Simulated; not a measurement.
Exchange energies: the exact (Fock) value of the Kohn-Sham orbitals and density-functional approximations, as 100 (|E| - |E exact|)/|E exact|, negative where the magnitude is too small. Species: Ca+ [Ar] 4s1; Gd3+ [Xe] 4f7; Zn2+ [Ar] 3d10; Kr3+ [Ar] 3d10 4s2 4p3; Ga2+ [Ar] 3d10 4s1. Method: non-relativistic Kohn-Sham, PBE, spin-polarised, spherical densities, point nucleus; computed with a radial shooting solver on a logarithmic mesh with Libxc functionals. Every spin shell is full or empty, so the densities are truly spherical. Functionals are evaluated on that one density, not self-consistently.

functional            Ca+      Gd3+      Zn2+      Kr3+      Ga2+
exact (hartree)  -35.0803  -235.773  -69.1549  -92.7511  -72.9905
LDA                 -7.39     -4.21     -5.77     -5.54     -5.71
B88                 0.00     +0.15     +0.31     +0.09     +0.28
revPBE              -0.17     -0.17     +0.05     -0.20     +0.01
PW86                +0.41     -0.19     +0.39     +0.06     +0.34
OPTX                +0.15     +1.67     +0.97     +0.92     +0.96
SOGGA               -3.31     -1.93     -2.48     -2.53     -2.48
B86b                +0.08     +0.10     +0.33     +0.09     +0.30
SCAN                +0.28     +0.18     +0.40     +0.26     +0.38
r2SCAN              -0.01     -0.07     +0.16     -0.01     +0.13

Run times: 5 timed runs behind this took 0.21 to 0.38 s of wall time each (median 0.25 s), on one thread (processor not recorded).
